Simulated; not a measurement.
Reading a saddle point

A first-order saddle point of CH6F2Si, closed shell, PBE0-D4/def2-TZVP, with one imaginary mode of 1325i cm⁻¹:

```
10
angstrom
Si -0.6475 -0.3541 -0.6518
C 0.6598 0.2729 0.9041
F -0.0369 -1.2225 -1.8434
F -1.0194 -1.6027 0.3066
H -1.9518 0.3237 -0.6767
H 0.4543 0.7787 -0.3262
H 0.0251 0.9681 -1.3845
H -0.0716 0.3715 1.7040
H 1.2290 -0.6511 1.0015
H 1.3591 1.1155 0.9663
```

Basis: def2-TZVPP and def2-QZVPP; cores frozen in the correlated methods. Extrapolation: Hartree–Fock as exp(−7.88 √X), correlation as X^−2.97.

(1) Which contacts change along the imaginary mode, and what lies on either side? (A judgement: the text doesn't fix the answer.)

(2) Which side is lower, and how far does the saddle lie above each? (Judge from chemistry; the value comes from the calculation.)

T1 diagnostic: at most 0.012.

Answers

(1) Computed: The step is CH₄F₂Si ([CH3][SiH]([F])[F]) + H₂ → SiH₂F₂ ([F][SiH2][F]) + CH₄, with the molecules in contact on both sides. Shortening one way: Si1–H7, C2–H6; lengthening the same way: Si1–C2, H6–H7.
```json
{"pair": "Si1–H7", "one side (Å)": "3.40", "saddle (Å)": "1.65", "other side (Å)": "1.47"}
{"pair": "C2–H6", "one side (Å)": "3.85", "saddle (Å)": "1.35", "other side (Å)": "1.09"}
{"pair": "Si1–C2", "one side (Å)": "1.84", "saddle (Å)": "2.13", "other side (Å)": "3.70"}
{"pair": "H6–H7", "one side (Å)": "0.75", "saddle (Å)": "1.16", "other side (Å)": "2.94"}
```

(2) The calculation gives: The side with Si1–H7, C2–H6 short is lower by 3.00 kcal/mol; the saddle lies 71.71 kcal/mol above it and 68.71 kcal/mol above the other (CCSD(T) at an estimated basis limit (MP2 extrapolated from triple and quadruple zeta, plus CCSD(T) − MP2 in triple zeta); electronic energies).

Labels in which every atom is bracketed show which atoms are joined, not bond orders.

For scale, one of the runs: CCSD(T)/def2-TZVPP, 219 basis functions, launched by `dft run in.yaml --threads 4 --pin off --events-out ev --progress --plain --max-ram 9574MiB`. The run took 82 s on 4 CPU threads of an Arm Neoverse V1 (shared host), with 3.4 GiB of host memory at its peak.
